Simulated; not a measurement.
Values are calculated unless marked as measured or tabulated.
Question: Level of theory: scalar-relativistic Kohn-Sham, PBE, spin-polarised, spherical densities, finite nucleus; open shells are filled with parallel spins first (spin-orbit coupling, left out, can overturn this in heavy ions); Fermi nuclear charge, rms radius of each element as measured or else 0.836 A^(1/3) + 0.57 fm (a radial shooting solver on a logarithmic mesh with Libxc functionals). Response by self-consistent Sternheimer equations with the Hartree and adiabatic LDA kernel, the relativistic mass of each level held fixed and spin-orbit coupling left out. For heavy and open-shell atoms this level of theory can miss by tens of per cent. Rank O, Cd+, Rb+, Ag+, Tl, Rn, Sr3+, Hf2+, Ge+ (NIST ground configurations) by static dipole polarisability, largest first.

Answer: Tl 89.82, Rn 36.01, Cd+ 21.99, Ge+ 18.73, Hf2+ 15.91, Ag+ 10.82, Rb+ 9.471, O 6.102, Sr3+ 4.510 bohr^3.

Time and hardware: 9 timed runs behind this needed 0.24 to 1.7 s of wall time each (median 0.81 s), on one thread (processor not recorded).
